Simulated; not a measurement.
`[SiH3][C]1([SiH3])[AlH][SiH2]1` + `N[AsH2]` → `N[AsH][SiH3]` + `[SiH3][CH]1[AlH][SiH2]1` at 500 K and 1 bar (ligand exchange at the Si–C bond).

Program: an electronic-structure code. Geometries: PBE0-D4/def2-TZVP. ΔE: electronic, gas phase. CCSD(T)/CBS adds triple-zeta CCSD(T) − MP2 to the extrapolated MP2 energy (def2 sets, frozen cores). For As outer-core shells are correlated without core-valence functions, which leaves a few kJ/mol of doubt a bond. Scalar relativity is left out up to krypton. One conformer a species, not always the lowest. Close contacts that the SMILES don't draw, and that count in the energies: H···Al 1.88 Å in `[SiH3][C]1([SiH3])[AlH][SiH2]1`; H···Al 1.90 Å in `[SiH3][CH]1[AlH][SiH2]1`.

| species | CCSD(T)/CBS energy (Eh) | H − E (kJ/mol) | S (J/(mol·K)) |
| --- | --- | --- | --- |
| `[SiH3][C]1([SiH3])[AlH][SiH2]1` | -1152.68409 | 276.7 | 479.6 |
| `N[AsH2]` | -2292.09958 | 135.7 | 301.1 |
| `N[AsH][SiH3]` | -2582.38925 | 196.6 | 383.6 |
| `[SiH3][CH]1[AlH][SiH2]1` | -862.38826 | 219.4 | 402.8 |

H − E and S are ideal-gas, rigid-rotor, harmonic terms from PBE0-D4/def2-TZVP, for one conformer and one mirror image of each species. 1 Eh = 2625.50 kJ/mol, R = 8.31446 J/(mol·K).

Question: By hand: ΔE, ΔH, ΔS and ΔG.

Answer: ΔE = (-2582.38925) + (-862.38826) − (-1152.68409) − (-2292.09958) = 0.00616 Eh = 16.2 kJ/mol. Δ(H − E) = 196.6 + 219.4 − 276.7 − 135.7 = 3.6, so ΔH = 19.8 kJ/mol. ΔS = 383.6 + 402.8 − 479.6 − 301.1 = 5.7 J/(mol·K). ΔG = 19.8 − 500 × (5.7)/1000 = 16.9 kJ/mol.

Question: By hand: the equilibrium constant, and the temperature at which ΔG would vanish if ΔH and ΔS stayed fixed.

Answer: log₁₀ K = −ΔG/(RT ln 10) = -1.8. ΔG = 0 at ΔH/ΔS = 3474 K, far beyond where these terms or the molecules hold.

The number of gas molecules stays the same, so ΔS is small and ΔH decides. A doubt of 5 kJ/mol in ΔE shifts log₁₀ K by 0.5 here. Other conformers and mirror images would add mixing entropy, several J/(mol·K) or more a flexible species. These are equilibria of isolated gas molecules and say nothing of rates. Largest T1 diagnostic: 0.014 (customary marks: 0.02 for closed shells, 0.045 for open ones).

Wall times of runs on species here (6 to 14 atoms): PBE0-D4/def2-TZVP relaxation (4 runs), 14 s to 2 min each; PBE0-D4/def2-TZVP vibrational analysis (4 runs), 45 s to 5.7 min each. They ran on 2 to 4 threads of various Arm Neoverse and Intel Xeon processors. The hosts were shared with other jobs. The program was a development build.
